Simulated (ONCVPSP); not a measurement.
**Pseudopotentials across the periodic table**

Generated with ld1.x 7.5 (TM, RRKJ, ultrasoft, PAW), atompaw 4.2 or ONCVPSP 4.0.1. The cutoff is in Ry: for ld1.x and atompaw files where the sum of valence levels is converged to 10 mRy in a Bessel basis, for ONCV files where the hardest occupied wave has 1 mHa per electron of residual kinetic energy. The error is the largest all-electron minus pseudo excitation energy over each file’s own test configurations (ionisations up to +4, promotions, holes and added fractions of an electron), all of which were solved. The labels leave out finer settings (local radius, basis sizes, second energies), which also bear on the numbers. Spin-polarised tests are not counted. The rows are a selection from randomly drawn settings: files with unsolved tests, undetermined cutoffs or missed reference levels are left out.

A true bound ghost makes a file unfit for plane-wave use even where its test errors are small: the radial tests pick states by their node count and pass the ghost by.

| element | potential | cutoff (Ry) | largest error (meV) | bound ghosts |
| --- | --- | --- | --- | --- |
| C | ONCV, LDA (Perdew-Wang 92), scalar-relativistic, rc 1.25/2.05 (sp), local s, core correction yes, reference 2s1 2p3, qcut 5.9/6.6, projectors 0/2 | 36 | +501 | none |
| K | ONCV, PBE, scalar-relativistic, rc 2.00/2.20/1.90 (spd), local smoothed, core correction yes, reference 3s2 3p6 4s0.75 4p0.25, qcut 5.6/8/5.4, projectors 2/2/2 | 26 | -113 | none |
| Ga | ONCV, Wu-Cohen, scalar-relativistic, rc 2.05/2.20/0.90/1.75 (spdf), local smoothed, core correction yes, reference 3d10 4s2, qcut 2.9/4/16.9/5.5, projectors 3/3/2/2 | 234 | -57 | none |
| Te | ONCV, PBE, scalar-relativistic, rc 1.45/2.15 (sp), local smoothed, core correction yes, reference 5s1 5p5, qcut 3.9/3.8, projectors 2/2 | 123 | -6.0 | s |
| Lu | ONCV, LDA (Perdew-Wang 92), fully relativistic, rc 2.15/1.30/1.90/1.10 (spdf), local smoothed, core correction yes, reference 4f13 5s2 5p6 5d2 6s2, qcut 5.1/6.2/5.9/15.7, projectors 2/2/2/1 | 210 | +90 | s |
| Os | ONCV, PBE, non-relativistic, rc 1.65/1.40/2.30/2.45 (spdf), local smoothed, core correction yes, reference 5s2 5p6 5d7 6s1, qcut 6.1/7/6.4/5.2, projectors 2/3/1/1 | 50 | -1.8 | none |
| U | ONCV, PBE, scalar-relativistic, rc 2.80/3.50/4.00/1.35 (spdf), local f, core correction no, reference 5f3 6s2 6p6 6d1 7s1.75 7p0.25, qcut 4.8/4/3.8/9.4, projectors 3/2/2/0 | 84 | -89 | s, p |

Fill in the row for B: ONCV, PBE, non-relativistic, rc 1.30/4.00 (sp), local smoothed, core correction no, reference 2s2 2p1, qcut 5.6/3.1, projectors 1/2.

cutoff 24 Ry, largest error +963 meV, bound ghosts: none.

Time and hardware: 8 timed runs behind this took 1.9 to 11 s of wall time each (median 5.4 s), on one thread (processor not recorded).
